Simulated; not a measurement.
Values are calculated unless marked as measured or tabulated.
P4+, configuration [Ne] 3s1.

Level of theory: scalar-relativistic Kohn-Sham, B86b exchange with PBE correlation, spin-polarised, spherical densities, point nucleus; open shells are filled with parallel spins first (a radial shooting solver on a logarithmic mesh with Libxc functionals).

Energy parts (eV):
total: -9197.414
kinetic: 9229.194
electron-nucleus: -21310.032
Hartree: 3476.315
exchange-correlation: -592.891

Orbitals (lengths in bohr, moments of r in powers of bohr; r(max) is where P^2 peaks; r(90%) holds 90 % of the orbital's charge):
1s up: occ. 1; eigenvalue (eV) -2143.687; r(max) 0.06762; r(90%) 0.185; <r^2> 0.01444
1s down: occ. 1; eigenvalue (eV) -2143.457; r(max) 0.06762; r(90%) 0.185; <r^2> 0.01444
2s up: occ. 1; eigenvalue (eV) -230.3585; r(max) 0.4178; r(90%) 0.812; <r^2> 0.3188
2s down: occ. 1; eigenvalue (eV) -229.9493; r(max) 0.4179; r(90%) 0.811; <r^2> 0.3177
2p up: occ. 3; eigenvalue (eV) -181.0370; r(max) 0.3528; r(90%) 0.804; <r^2> 0.2903
2p down: occ. 3; eigenvalue (eV) -180.6375; r(max) 0.3528; r(90%) 0.802; <r^2> 0.2887
3s up: occ. 1; eigenvalue (eV) -59.6122; r(max) 1.427; r(90%) 2.34; <r^2> 2.885

The highest occupied level is 3s up at -59.612 eV. Summed over all electrons, <r^2> = 5.287 bohr^2, which gives a Langevin (diamagnetic) susceptibility term of -4.19 x 10^-6 cm^3/mol.

The calculation behind this took 0.14 s of wall time on one thread (processor not recorded).
